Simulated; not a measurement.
Values are calculated unless marked as measured or tabulated.
Fractional charge and spin in the 6d shell of darmstadtium: the spin-up occupation runs from 4 to 5 and the spin-down occupation from 3 to 4; the fullest corner is Ds, [Rn] 5f14 7s(up 0.5, down 0.5) 6d(up 5, down 4). Level of theory: scalar-relativistic Kohn-Sham, PBE, spin-polarised, spherical densities, finite nucleus; Fermi nuclear charge, rms radius of each element as measured or else 0.836 A^(1/3) + 0.57 fm (a radial shooting solver on a logarithmic mesh with Libxc functionals). Energy (eV) minus the two flat planes that join the four corners (they meet along the diagonal where the two added fractions sum to one electron); zero is where a piecewise linear energy would lie.

\begin{tabular}{lrrrrr}
down \ up & 4 & 4.25 & 4.5 & 4.75 & 5 \\ \hline
3 & 0.000 & -0.988 & -1.307 & -0.972 & 0.000 \\
3.25 & -0.978 & -1.263 & -0.896 & 0.107 & -0.862 \\
3.5 & -1.294 & -0.893 & 0.142 & -0.796 & -1.136 \\
3.75 & -0.963 & 0.107 & -0.799 & -1.108 & -0.841 \\
4 & 0.000 & -0.872 & -1.148 & -0.850 & 0.000 \\
\end{tabular}

Corners above the fullest one (they belong to Ds+ and the next ion): (up 5, down 3) 9.860 eV, (up 4, down 4) 10.429 eV, (up 4, down 3) 30.652 eV. With half an added electron in each spin the energy lies 0.142 eV from the planes, and with half an added electron in spin up alone -1.307 eV. The planes are only a guide here: the flat-plane condition holds for ground states with one frontier orbital, while this shell is degenerate and averaged over m.

Run times: 25 timed runs behind this took 0.38 to 0.41 s of wall time each (median 0.4 s), on one thread (processor not recorded).
